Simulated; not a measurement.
The same path of Cl2H2Sn + H (6 atoms, charge 0, multiplicity 2) was run twice with different band settings. Lost on the way: Sn1–Cl2. Made: Cl2–H6.

The calculation used UKS PBE0-D4/def2-SVP.

Relaxed end points:

```xyz
6
Properties=species:S:1:pos:R:3
Sn 0.009 -0.014 -0.195
Cl -0.072 0.129 2.143
H 1.643 0.084 -0.662
Cl -1.086 1.882 -1.028
H -0.893 -1.380 -0.661
H 0.087 -0.153 5.433
```

```xyz
6
Properties=species:S:1:pos:R:3
Sn 0.020 -0.033 -0.260
Cl 0.003 -0.006 3.461
H 1.617 0.058 -0.927
Cl -1.095 1.898 -1.068
H -0.858 -1.371 -0.927
H 0.000 0.001 4.749
```

Common settings: movable images 5; climbing image yes; spring 5.0 eV/Å²; optimiser quadratic models (default); start path through a guess of the saddle point; iteration limit 60; end points relaxed.

| run | force threshold |
| --- | --- |
| 1 | 0.03 eV/Å |
| 2 | 0.5 eV/Å |

(1) What does each run give, and how far can it be trusted?

Answers

(1) Run 1: converged after 9 iterations, highest image 0.273 eV above the first end. A vibrational analysis at the climbing image gives one clearly imaginary mode, 846i cm⁻¹: a first-order saddle point.
Run 2: converged after 6 iterations, highest image 0.273 eV above the first end. The threshold of 0.5 eV/Å is loose, so the images may lie well off the minimum-energy path. Another band between the same ends (5 images) ends at a top of the same energy, where a vibrational analysis finds 1 clearly imaginary mode.

Wall time of the runs: PBE0-D4/def2-SVP relaxation (2 runs, 6 atoms), 13 to 25 s each; PBE0-D4/def2-SVP vibrational analysis, 64 s; PBE0-D4/def2-SVP path search (2 runs, 6 atoms), 1.7 to 2.3 min each. They ran on 2 threads of Arm Neoverse V2. Each time covers all that its run computed. The hosts were shared with other jobs. The program was a development build.
